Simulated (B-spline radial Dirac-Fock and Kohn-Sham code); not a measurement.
## Magnetic form factor of the 5f shell of Fm¹⁰⁺

System: Fm¹⁰⁺, [Rn] 5f4.

Input file task.json (cfg lists n, l and occupation; rrms is the nuclear radius in fm):

```json
{"items": [{
  "Z": 100,
  "q": 10,
  "cfg": [[1, 0, 2], [2, 0, 2], [2, 1, 6], [3, 0, 2], [3, 1, 6], [3, 2, 10], [4, 0, 2], [4, 1, 6], [4, 2, 10], [4, 3, 14], [5, 0, 2], [5, 1, 6], [5, 2, 10], [5, 3, 4], [6, 0, 2], [6, 1, 6]],
  "A": 257,
  "rrms": 5.8852,
  "do": ["scatter"],
  "s": [0.0, 0.05, 0.1, 0.15, 0.2, 0.25, 0.3, 0.35, 0.4, 0.45, 0.5, 0.6, 0.7, 0.8, 0.9, 1.0, 1.1, 1.2, 1.4, 1.6, 1.8, 2.0, 2.5, 3.0, 3.5, 4.0, 5.0, 6.0],
  "pz": [0, 0.1, 0.2, 0.3, 0.4, 0.5, 0.6, 0.8, 1.0, 1.2, 1.4, 1.6, 1.8, 2.0, 2.5, 3.0, 4.0, 5.0, 7.0, 10.0, 15.0, 20.0, 30.0, 40.0, 60.0, 100.0],
  "hv_scatter": [1000, 8047.8, 10000, 20000, 50000, 200000, 500000, 1000000]
}]}
```

Command: `python xray_run.py task.json out`

Model: Dirac-Fock orbitals of the configuration average with a finite nucleus. Program: a radial atomic solver. ⟨j_K⟩ is the integral of the 5f radial density with the spherical Bessel function j_K(4πsr), s = sin θ/λ.

Hund's rules give S = 2, L = 6, J = 4 for 5f4, so g = 0.600, and the dipole approximation is F = ⟨j0⟩ + C₂⟨j2⟩ with C₂ = (2 − g)/g = 2.333.

| s (Å⁻¹) | ⟨j0⟩ | ⟨j2⟩ | ⟨j4⟩ | ⟨j6⟩ | F (dipole) |
| --- | --- | --- | --- | --- | --- |
| 0 | 1.0000 | 0.0000 | 0.0000 | 0.0000 | 1.0000 |
| 0.05 | 0.9837 | 0.0065 | 0.0000 | 0.0000 | 0.9989 |
| 0.1 | 0.9363 | 0.0251 | 0.0002 | 0.0000 | 0.9950 |
| 0.15 | 0.8620 | 0.0535 | 0.0012 | 0.0000 | 0.9870 |
| 0.2 | 0.7673 | 0.0882 | 0.0035 | 0.0001 | 0.9730 |
| 0.25 | 0.6595 | 0.1250 | 0.0079 | 0.0003 | 0.9513 |
| 0.3 | 0.5465 | 0.1602 | 0.0147 | 0.0008 | 0.9202 |
| 0.35 | 0.4353 | 0.1903 | 0.0240 | 0.0018 | 0.8793 |
| 0.4 | 0.3317 | 0.2130 | 0.0356 | 0.0036 | 0.8286 |
| 0.45 | 0.2397 | 0.2270 | 0.0488 | 0.0062 | 0.7693 |
| 0.5 | 0.1618 | 0.2321 | 0.0629 | 0.0098 | 0.7034 |
| 0.6 | 0.0507 | 0.2185 | 0.0900 | 0.0200 | 0.5606 |
| 0.7 | -0.0072 | 0.1828 | 0.1105 | 0.0332 | 0.4194 |
| 0.8 | -0.0265 | 0.1376 | 0.1209 | 0.0474 | 0.2946 |
| 0.9 | -0.0228 | 0.0931 | 0.1209 | 0.0603 | 0.1945 |
| 1 | -0.0087 | 0.0556 | 0.1122 | 0.0701 | 0.1211 |
| 1.1 | 0.0076 | 0.0276 | 0.0978 | 0.0759 | 0.0721 |
| 1.2 | 0.0215 | 0.0091 | 0.0805 | 0.0774 | 0.0427 |
| 1.4 | 0.0363 | -0.0056 | 0.0463 | 0.0700 | 0.0232 |
| 1.6 | 0.0359 | -0.0031 | 0.0205 | 0.0546 | 0.0286 |

Radial moments of the shell: ⟨r²⟩ = 0.8915, ⟨r⁴⟩ = 1.256, ⟨r⁶⟩ = 2.596 in powers of bohr.

Values without a named source are computed, but for edge energies of neutral atoms, which are taken from tables.
